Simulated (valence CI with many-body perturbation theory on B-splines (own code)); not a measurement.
**E1 transitions of Md LXIX**

Computed by relativistic CI+MBPT: five valence electrons over a frozen Dirac-Fock core [Ar] 3d10, radial functions for each j: 11 s, 11 p, 10 d, 8 f, 5 g, 2 h, with the one-electron correlation potential Σ1 (screened to all orders), the two-electron term Σ2, the three-electron term Σ3, Breit, model QED; selected single and double excitations, second order for the rest, scaled by the run's own slope (own B-spline code, finite nucleus).

No measured spectrum was set against this ion. As an estimate, large intervals hold to a few tenths of a per cent, small ones and those within an open d or f shell to about a per cent. Among the levels kept, up to 2100 cm⁻¹ of a level comes from second order outside the variational space, and about a tenth of that is noise between levels of different J, which matters for small intervals.

Lines 51 to 100 of 562 in falling wavelength, among levels below 1547.3 eV, chosen from the strongest by gf and those to the six lowest levels. Wavelengths and rates use the calculated energies. Electric multipoles are in the length gauge, E1 and E2 with the static RPA response of the core. Weak lines are less certain than strong ones. Lines between different terms over intervals too small for the method are left out, as are lines whose strength nearly cancels. Where a level lies close to another of its J and parity, the split of strength between their lines is uncertain. The highest levels of a list are the least certain.

Levels are named by their leading jj configuration (3d3/2^4 stands for four electrons in 3d with j = 3/2), which in mixed levels can hold well under half, so a name can repeat and another be missing. Letters in brackets count levels of one name in rising energy.

```csv
λ vac (nm),Upper,Lower,A (s⁻¹),S (a.u.) with core polarisation,S without
6.810,(4s 4p1/2 4p3/2^2 4d3/2) J=5/2 [c],(4s^2 4p3/2^2 4d3/2) J=5/2,3.15e+10,2.95e-02,3.10e-02
6.801,(4s 4p1/2 4p3/2^2 4d3/2) J=7/2 [c],(4s 4p1/2^2 4d3/2 4d5/2) J=7/2 [a],1.77e+10,2.20e-02,2.31e-02
6.797,(4s 4p1/2^2 4p3/2 4d5/2) J=3/2 [b],(4s^2 4p1/2 4p3/2 4d5/2) J=1/2,3.75e+10,2.33e-02,2.44e-02
6.792,(4s 4p1/2^2 4p3/2 4f5/2) J=7/2 [b],(4s^2 4p1/2 4p3/2 4f5/2) J=7/2 [c],2.28e+10,2.82e-02,2.96e-02
6.780,(4s 4p1/2 4p3/2^2 4d3/2) J=7/2 [c],(4s^2 4p3/2^2 4d3/2) J=7/2,3.12e+10,3.84e-02,4.04e-02
6.762,(4s 4p1/2^2 4p3/2^2) J=1/2,(4s^2 4p1/2 4p3/2^2) J=1/2,8.56e+10,2.61e-02,2.75e-02
6.725,(4s 4p1/2^2 4p3/2 4d5/2) J=3/2 [b],(4s^2 4p1/2 4p3/2 4d5/2) J=3/2 [b],5.03e+10,3.02e-02,3.17e-02
6.714,(4s 4p1/2^2 4d5/2^2) J=3/2,(4s^2 4p1/2 4d5/2^2) J=5/2,7.66e+10,4.58e-02,4.81e-02
6.655,(4s 4p1/2^2 4p3/2 4d5/2) J=3/2 [a],(4s^2 4p1/2 4p3/2 4d5/2) J=5/2 [a],5.63e+10,3.28e-02,3.44e-02
6.651,(4s 4p1/2 4p3/2^2 4d3/2) J=3/2 [e],(4s^2 4p3/2^2 4d3/2) J=3/2 [b],3.47e+10,2.02e-02,2.12e-02
6.621,(4s^2 4p1/2 4d3/2 4f7/2) J=7/2 [a],(4s^2 4p1/2 4d5/2^2) J=9/2,3.58e+10,4.11e-02,4.31e-02
6.616,(4s 4p1/2^2 4d3/2 4d5/2) J=7/2 [b],(4s^2 4p1/2 4d3/2 4d5/2) J=9/2,6.68e+10,7.64e-02,8.02e-02
6.603,(4s 4p1/2^2 4p3/2 4f7/2) J=5/2 [b],(4s^2 4p1/2 4p3/2 4f7/2) J=3/2,6.05e+10,5.16e-02,5.40e-02
6.591,(4s 4p1/2^2 4p3/2 4d5/2) J=7/2 [a],(4s^2 4p1/2 4p3/2 4d5/2) J=9/2,2.79e+10,3.15e-02,3.31e-02
6.584,(4s 4p1/2^2 4d5/2^2) J=7/2,(4s^2 4p1/2 4d5/2^2) J=9/2,4.39e+10,4.95e-02,5.20e-02
6.545,(4s 4p1/2^2 4p3/2 4f7/2) J=5/2 [b],(4s^2 4p1/2 4p3/2 4f7/2) J=5/2 [b],5.44e+10,4.52e-02,4.74e-02
6.522,(4s 4p1/2^2 4d5/2^2) J=7/2,(4s^2 4p1/2 4d5/2^2) J=7/2,1.88e+10,2.06e-02,2.16e-02
6.489,(4s 4p1/2^2 4p3/2 4f5/2) J=7/2 [b],(4s^2 4p1/2 4p3/2 4f5/2) J=9/2,7.14e+10,7.71e-02,8.09e-02
6.477,(4s 4p1/2^2 4p3/2 4f7/2) J=7/2 [b],(4s^2 4p1/2 4p3/2 4f7/2) J=9/2 [b],6.09e+10,6.53e-02,6.85e-02
6.451,(4s 4p1/2^2 4p3/2 4d5/2) J=5/2 [b],(4s^2 4p1/2 4p3/2 4d5/2) J=7/2 [b],8.70e+10,6.91e-02,7.26e-02
6.436,(4s 4p1/2^2 4p3/2 4f7/2) J=7/2 [b],(4s^2 4p1/2 4p3/2 4f7/2) J=7/2 [b],3.69e+10,3.89e-02,4.08e-02
6.398,(4s 4p1/2^2 4p3/2 4f7/2) J=9/2 [b],(4s^2 4p1/2 4p3/2 4f7/2) J=11/2,7.60e+10,9.82e-02,1.03e-01
6.372,(4s 4p1/2^2 4d3/2 4d5/2) J=5/2 [b],(4s^2 4p1/2 4d3/2 4d5/2) J=7/2,4.39e+10,3.36e-02,3.53e-02
6.362,(4s 4p1/2^2 4p3/2 4d5/2) J=5/2 [b],(4s^2 4p1/2 4p3/2 4d5/2) J=5/2 [b],3.08e+10,2.35e-02,2.47e-02
6.347,(4s 4p1/2 4p3/2^3) J=1/2,(4s^2 4p3/2^3) J=3/2,8.26e+10,2.09e-02,2.19e-02
6.329,(4p1/2^2 4p3/2^3) J=3/2,(4s 4p1/2 4p3/2^3) J=5/2,1.01e+11,5.03e-02,5.29e-02
6.323,(4s 4p1/2^2 4p3/2^2) J=3/2,(4s^2 4p1/2 4p3/2^2) J=5/2,9.95e+10,4.96e-02,5.21e-02
6.319,(4s 4p1/2^2 4p3/2 4f7/2) J=7/2 [b],(4s^2 4p1/2 4p3/2 4f7/2) J=5/2 [a],2.62e+10,2.61e-02,2.74e-02
6.313,(4s 4p1/2 4p3/2^3) J=3/2 [b],(4s^2 4p3/2^3) J=3/2,5.56e+10,2.76e-02,2.90e-02
6.267,(4s 4p1/2^2 4p3/2 4f5/2) J=5/2 [b],(4s^2 4p1/2 4p3/2 4f5/2) J=7/2 [a],3.12e+10,2.28e-02,2.39e-02
6.251,(4s 4p1/2^2 4p3/2 4d5/2) J=7/2 [b],(4s^2 4p1/2 4p3/2 4d5/2) J=9/2,6.52e+10,6.29e-02,6.60e-02
6.234,(4s 4p1/2^2 4p3/2 4d3/2) J=5/2 [b],(4s^2 4p1/2 4p3/2 4d3/2) J=7/2,9.52e+10,6.83e-02,7.17e-02
6.200,(4s 4p1/2^2 4p3/2 4d3/2) J=3/2 [b],(4s^2 4p1/2 4p3/2 4d3/2) J=5/2 [a],5.26e+10,2.48e-02,2.60e-02
6.190,(4s 4p1/2^2 4p3/2 4f7/2) J=9/2 [b],(4s^2 4p1/2 4p3/2 4f7/2) J=9/2 [a],2.68e+10,3.13e-02,3.29e-02
6.133,(4s 4p1/2^2 4p3/2^2) J=1/2,(4s^2 4p1/2 4p3/2^2) J=3/2,5.60e+08,1.28e-04,1.33e-04
6.103,(4s 4p1/2 4p3/2^2 4d3/2) J=5/2 [e],(4s 4p1/2^2 4d3/2 4d5/2) J=7/2 [a],2.98e+10,2.00e-02,2.10e-02
6.086,(4s 4p1/2 4p3/2^2 4d3/2) J=5/2 [e],(4s^2 4p3/2^2 4d3/2) J=7/2,5.07e+10,3.39e-02,3.56e-02
6.079,(4s 4p1/2^2 4p3/2^2) J=3/2,(4s^2 4p1/2 4p3/2^2) J=3/2,3.32e+10,1.47e-02,1.55e-02
5.973,(4s 4p1/2 4p3/2^2 4d3/2) J=3/2 [f],(4s^2 4p3/2^2 4d3/2) J=5/2,5.65e+10,2.38e-02,2.50e-02
5.971,(4s 4p1/2^2 4p3/2 4d5/2) J=7/2 [b],(4s^2 4p1/2 4p3/2 4d5/2) J=7/2 [a],3.04e+10,2.56e-02,2.68e-02
5.546,(4s 4p1/2 4p3/2^2 4d3/2) J=3/2 [a],(4s 4p1/2 4p3/2^3) J=5/2,5.83e+10,1.96e-02,2.06e-02
5.467,(4s 4p1/2^2 4d3/2^2) J=3/2,(4s 4p1/2^2 4p3/2 4d3/2) J=5/2 [b],5.49e+10,1.77e-02,1.85e-02
5.265,(4s^2 4p1/2 4p3/2 4d3/2) J=3/2 [a],(4s^2 4p1/2 4p3/2^2) J=1/2,1.42e+10,4.08e-03,4.25e-03
5.264,(4s^2 4p1/2 4p3/2 4d3/2) J=1/2 [a],(4s^2 4p1/2 4p3/2^2) J=1/2,1.36e+10,1.96e-03,2.05e-03
5.103,(4s 4p1/2^2 4d3/2^2) J=5/2,(4s 4p1/2^2 4p3/2 4d3/2) J=3/2 [b],4.10e+10,1.62e-02,1.69e-02
5.063,(4s^2 4p1/2 4p3/2 4d3/2) J=5/2 [a],(4s^2 4p1/2 4p3/2^2) J=5/2,3.36e+10,1.29e-02,1.35e-02
5.031,(4s^2 4p1/2 4p3/2 4d3/2) J=3/2 [a],(4s^2 4p1/2 4p3/2^2) J=5/2,3.60e+10,9.04e-03,9.44e-03
4.925,(4s^2 4p1/2 4d3/2 4f7/2) J=11/2,(4s^2 4p1/2 4p3/2 4f7/2) J=9/2 [b],2.19e+10,1.55e-02,1.61e-02
4.898,(4s^2 4p1/2 4d3/2 4f7/2) J=11/2,(4s^2 4p1/2 4p3/2 4f7/2) J=11/2,4.65e+10,3.23e-02,3.37e-02
4.890,(4s^2 4p1/2 4p3/2 4d3/2) J=7/2,(4s^2 4p1/2 4p3/2^2) J=5/2,9.64e+09,4.45e-03,4.64e-03
```

Cost: a run of the calculation behind this took 4.9 min of wall time on one thread of Arm Neoverse V2. The host was shared with other jobs.
